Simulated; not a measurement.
Born–Oppenheimer molecular dynamics of C2H7As (10 atoms, charge 0, multiplicity 1). It starts at the highest image of a converged band. Of that band: Neighbouring images differ by up to 2.1 eV, so the band resolves the path poorly. A vibrational analysis at the climbing image gives one clearly imaginary mode, 1074i cm⁻¹: a first-order saddle point.

These are results of RKS B3LYP/def2-mTZVP, not measurements.

```
ensemble                      : NVE (velocity Verlet)
time step                     : 0.5 fs
steps asked                   : 200
starting velocities drawn for : 300 K
seed                          : 11805
```

Frames 1 fs apart, positions in Å.

Velocities at 50.0 fs (Å/ps):

```
C -0.39 -0.47 -4.19
As -0.62 0.84 -1.46
C 8.55 -1.15 5.47
H 10.82 -2.59 7.14
H 4.43 -12.02 -10.87
H 12.55 -11.67 -10.06
H -29.34 30.03 97.84
H -47.02 -38.41 10.53
H -17.39 6.70 -4.08
H 14.85 -14.87 2.74
```

```xyz
10
Properties=species:S:1:pos:R:3 time_fs=50.0 energy_less_start_eV=-0.655 T=934
C -1.050 0.727 -0.838
As 0.510 -0.417 -0.479
C 0.995 -0.627 1.316
H -1.753 0.719 -0.001
H -1.564 0.502 -1.793
H -0.612 1.696 -1.099
H 1.507 0.776 -0.825
H 0.419 -1.580 -1.517
H 1.096 -1.716 1.578
H 1.972 -0.202 1.278
10
Properties=species:S:1:pos:R:3 time_fs=51.0 energy_less_start_eV=-0.565 T=847
C -1.051 0.727 -0.843
As 0.509 -0.416 -0.480
C 1.003 -0.629 1.322
H -1.741 0.718 0.006
H -1.560 0.487 -1.801
H -0.601 1.685 -1.105
H 1.476 0.800 -0.731
H 0.372 -1.616 -1.507
H 1.077 -1.705 1.574
H 1.990 -0.216 1.282
10
Properties=species:S:1:pos:R:3 time_fs=52.0 energy_less_start_eV=-0.464 T=749
C -1.052 0.726 -0.849
As 0.509 -0.415 -0.481
C 1.011 -0.632 1.327
H -1.727 0.719 0.009
H -1.555 0.468 -1.802
H -0.592 1.676 -1.103
H 1.443 0.815 -0.644
H 0.327 -1.645 -1.496
H 1.054 -1.688 1.571
H 2.015 -0.227 1.290
10
Properties=species:S:1:pos:R:3 time_fs=53.0 energy_less_start_eV=-0.346 T=636
C -1.053 0.725 -0.855
As 0.508 -0.414 -0.483
C 1.018 -0.635 1.330
H -1.712 0.724 0.010
H -1.552 0.446 -1.797
H -0.585 1.670 -1.094
H 1.412 0.823 -0.568
H 0.284 -1.667 -1.485
H 1.029 -1.672 1.573
H 2.042 -0.237 1.301
10
Properties=species:S:1:pos:R:3 time_fs=54.0 energy_less_start_eV=-0.234 T=527
C -1.054 0.723 -0.863
As 0.508 -0.413 -0.483
C 1.026 -0.638 1.333
H -1.698 0.731 0.009
H -1.549 0.421 -1.787
H -0.582 1.669 -1.080
H 1.384 0.827 -0.503
H 0.246 -1.679 -1.474
H 1.002 -1.663 1.582
H 2.066 -0.249 1.315
10
Properties=species:S:1:pos:R:3 time_fs=55.0 energy_less_start_eV=-0.154 T=451
C -1.055 0.721 -0.871
As 0.508 -0.412 -0.484
C 1.034 -0.641 1.335
H -1.686 0.739 0.007
H -1.550 0.394 -1.774
H -0.581 1.672 -1.063
H 1.363 0.830 -0.452
H 0.211 -1.683 -1.462
H 0.973 -1.664 1.598
H 2.084 -0.264 1.331
10
Properties=species:S:1:pos:R:3 time_fs=56.0 energy_less_start_eV=-0.115 T=412
C -1.056 0.719 -0.878
As 0.507 -0.410 -0.484
C 1.042 -0.643 1.335
H -1.677 0.750 0.005
H -1.554 0.366 -1.762
H -0.583 1.679 -1.044
H 1.350 0.834 -0.414
H 0.181 -1.679 -1.449
H 0.942 -1.673 1.622
H 2.094 -0.283 1.349
10
Properties=species:S:1:pos:R:3 time_fs=57.0 energy_less_start_eV=-0.098 T=395
C -1.057 0.716 -0.886
As 0.507 -0.409 -0.485
C 1.050 -0.645 1.333
H -1.672 0.760 0.002
H -1.564 0.337 -1.753
H -0.590 1.688 -1.027
H 1.346 0.842 -0.389
H 0.155 -1.668 -1.438
H 0.910 -1.684 1.653
H 2.097 -0.305 1.369
10
Properties=species:S:1:pos:R:3 time_fs=58.0 energy_less_start_eV=-0.089 T=387
C -1.057 0.713 -0.893
As 0.507 -0.408 -0.484
C 1.058 -0.648 1.331
H -1.670 0.770 0.000
H -1.577 0.309 -1.746
H -0.600 1.698 -1.012
H 1.350 0.852 -0.377
H 0.135 -1.651 -1.427
H 0.877 -1.691 1.689
H 2.095 -0.330 1.389
10
Properties=species:S:1:pos:R:3 time_fs=59.0 energy_less_start_eV=-0.089 T=387
C -1.056 0.710 -0.899
As 0.506 -0.407 -0.484
C 1.065 -0.653 1.327
H -1.672 0.779 -0.003
H -1.593 0.283 -1.743
H -0.616 1.707 -1.003
H 1.362 0.863 -0.378
H 0.118 -1.630 -1.419
H 0.846 -1.688 1.726
H 2.092 -0.355 1.410
10
Properties=species:S:1:pos:R:3 time_fs=60.0 energy_less_start_eV=-0.111 T=409
C -1.056 0.707 -0.904
As 0.506 -0.406 -0.483
C 1.071 -0.659 1.323
H -1.677 0.785 -0.008
H -1.610 0.262 -1.740
H -0.636 1.714 -0.999
H 1.380 0.875 -0.391
H 0.106 -1.606 -1.413
H 0.816 -1.673 1.762
H 2.092 -0.379 1.430
10
Properties=species:S:1:pos:R:3 time_fs=61.0 energy_less_start_eV=-0.165 T=461
C -1.056 0.704 -0.909
As 0.506 -0.405 -0.482
C 1.076 -0.667 1.317
H -1.684 0.788 -0.014
H -1.625 0.247 -1.737
H -0.660 1.719 -1.003
H 1.403 0.883 -0.414
H 0.098 -1.582 -1.410
H 0.789 -1.643 1.795
H 2.098 -0.400 1.451
```

Of the whole run (100 fs, mean temperature of the second half 751 K): The conserved energy stayed within 0.18 meV per atom of its start (net change -0.077 meV per atom), so the integration is sound. The kinetic energy rose, since the run started high on the potential surface and went downhill. A run of 0.1 ps of so small a system gives no equilibrium averages. The orbitals stay closed-shell, which can raise the energy where a bond breaks towards radicals; this wasn't checked here.

Run time: 11 min on 2 threads of Intel(R) Xeon(R) Platinum 8259CL CPU @ 2.50GHz (Skylake/Cascade Lake), with other jobs on the host, peak memory 0.22 GiB.
